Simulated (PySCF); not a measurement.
An unknown is described by computed data only.

Formula: C6H9N.

| Property | Result |
| --- | --- |
| 1H NMR | chemical shifts (computed TMS as zero) by class: 2.66 (1 H), 2.04 (2 H), 2.04 (2 H), 1.83 (2 H), 1.59 (2 H) ppm [GIAO PBE0/pcSseg-1] |
| NMR, other nuclei | isotropic shieldings of nuclei other than C and H, by class: -26 (1 N) ppm [GIAO PBE0/pcSseg-1] |
| Rotational structure | rotational constants A, B, C: 5.318, 2.014, 1.746 GHz [GFN2-xTB] |
| 13C NMR | chemical shifts (computed TMS as zero) by class: 129.7 (1 C), 36.2 (2 C), 31.1 (2 C), 25.4 (1 C) ppm [GIAO PBE0/pcSseg-1] |
| Dipole | 4.27 D [PBE0/pcSseg-1] |

Gas-phase values; electronic properties from PySCF, density fitting. Levels stand in brackets. Geometry: GFN2-xTB, one conformer, isolated molecule. Each NMR value is the plain mean over a class of atoms that symmetry, rotation or inversion makes alike.

**Question.** Propose a structure and show how it fits.

**Answer.** Numbering: `[N:1]#[C:2][CH:3]1[CH2:4][CH2:5][CH2:6][CH2:7]1`. Its formula, C6H9N, gives 3 degrees of unsaturation: 1 ring and 2 π bonds in the structure found. 6 carbons fall into 4 classes; from least to most shielded: nitrile carbon [C2] (129.7 ppm), ring CH2 carbon [C4/C7] (36.2 ppm, 2 C), ring CH2 carbon [C5/C6] (31.1 ppm, 2 C), sp3 carbon next to a nitrile [C3] (25.4 ppm). Hydrogen classes from least to most shielded: 1 H on an sp3 carbon next to a nitrile, C3 (2.66 ppm), 2 H on 2 ring CH2 carbons, C4/C7 (2.04 ppm), 2 H on 2 ring CH2 carbons, C4/C7 (2.04 ppm), 2 H on 2 ring CH2 carbons, C5/C6 (1.83 ppm), 2 H on 2 ring CH2 carbons, C5/C6 (1.59 ppm). The other shieldings belong to: -26 ppm, nitrile nitrogen [N1]. The optimised geometry has point group C1 and is an asymmetric top. Structure: `C1(C#N)CCCC1`. Computed isomers that give other values at the same levels: `NCC1=CCC=C1` (rotational constant A: 6.299 GHz; this holds for the one conformer computed); `C=C(C)[C@H](C)C#N` (13C chemical shifts (computed TMS as zero) by class: 152.3 (1 C), 125.8 (1 C), 120.8 (1 C), 35.5 (1 C), 21.7 (1 C), 20.3 (1 C) ppm); `C#C[C@@H]1CCCN1` (13C chemical shifts (computed TMS as zero) by class: 91.4 (1 C), 77.6 (1 C), 51.1 (1 C), 46.5 (1 C), 34.6 (1 C), 24.1 (1 C) ppm). The assignments are read from this structure; whether some other isomer fits the data as well wasn't checked.

Cost: 4 timed runs behind this (inputs of 16 atoms) needed 19 to 34 s of wall time each, on one thread of Arm Neoverse V1 or Intel Xeon 6975P-C (where recorded). Some hosts were shared, so the times are rough.
